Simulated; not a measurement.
Values are calculated unless marked as measured or tabulated.
Spin polarisation of the 6d7 shell in neutral meitnerium. Start: [Rn] 5f14 6d(up 3.5, down 3.5) 7s2; electrons of 6d are moved from spin down to spin up, other shells keep equal spins. Code: a radial shooting solver on a logarithmic mesh with Libxc functionals. Model: scalar-relativistic Kohn-Sham, SCAN, spin-polarised, spherical densities, finite nucleus; meta-GGA in the generalised Kohn-Sham scheme; Fermi nuclear charge, rms radius of each element as measured or else 0.836 A^(1/3) + 0.57 fm.

| moment (Bohr magnetons) | E - E(0) (eV) | e(6d up) (eV) | e(6d down) (eV) | 7s down minus up (eV) |
|---|---|---|---|---|
| 0 | 0.000 | -6.123 | -6.123 | 0.000 |
| 0.75 | -0.043 | -6.234 | -6.003 | 0.033 |
| 1.5 | -0.178 | -6.351 | -5.856 | 0.133 |
| 2.25 | -0.420 | -6.477 | -5.674 | 0.325 |
| 3 | -0.787 | -6.616 | -5.450 | 0.591 |

At moment 3 the spin-polarisation energy is -0.787 eV and the 6d exchange splitting 1.166 eV, that is 0.389 eV per Bohr magneton; E = -I m^2/4 would give I = 0.350 eV.

Cost: 5 timed runs behind this needed 0.36 s of wall time each, on one thread (processor not recorded).
